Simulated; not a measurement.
Molecule: N₄H, net charge 1, singlet state. It need not be the lowest isomer of its formula. 
Coordinates optimised at B3LYP-D3(BJ)/def2-TZVP:
```xyz
5

N      0.0000     0.0000    -2.3701
N      0.0000     0.0000    -1.2824
H      0.0000     0.0000     0.0000
N      0.0000     0.0000     1.2824
N      0.0000     0.0000     2.3701
```
Charge +1, spin multiplicity 1.

Property: vertical electron affinity (to the doublet state of charge +0; a negative value means that the extra electron is unbound and the number depends on the basis; each state is the SCF solution reached for its spin; for the doublet the Hartree-Fock reference is unstable and T1 is 0.021), in eV. UHF or UKS for open shells. Spin-orbit coupling is left out. No relativistic terms. 

```tsv
level	program	vertical electron affinity (eV)
PBE/def2-TZVPD	unnamed code	6.16
r2SCAN/def2-TZVPD	unnamed code	6.12
B3LYP/def2-TZVPD	unnamed code	6.02
CAM-B3LYP/def2-TZVPD	unnamed code	5.76
wB97X-V/def2-TZVPD	unnamed code	5.37
wB97X/def2-TZVPD	unnamed code	5.39
```
